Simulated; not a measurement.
Reactions of C₃H₄OS, SMILES `C#CSCO`.

Gas-phase electronic energies from the program, PBE0-D4/def2-TZVP geometries. CBS: MP2 limit from def2 TZ/QZ plus the TZ coupled-cluster correction, frozen cores. This one scheme is used for every species. One conformer a species, not always the lowest.

**Question.** Order these by ΔE at CCSD(T)/CBS, lowest first. (An estimate is asked.)
A. `C#CSCO` + `O[SiH2]F` → `OCO[SiH2]F` + `C#CS`
B. `C#CSCO` + `[F][AlH2]` → `C#[C][AlH][F]` + `OCS`
C. `C#CSCO` + `BN` → `BNCO` + `C#CS`

**Answer.** B (-87.2 kJ/mol), C (+10.9 kJ/mol), A (+26.1 kJ/mol).

Largest T1 diagnostic: 0.013, for `C#[C][AlH][F]`.

Wall times of runs on species here: PBE0-D4/def2-TZVP vibrational analysis (8 runs), 3 s to 2.8 min each. They ran on 2 to 4 threads of various Arm Neoverse and Intel Xeon processors (where recorded). Some shared hosts; development build.
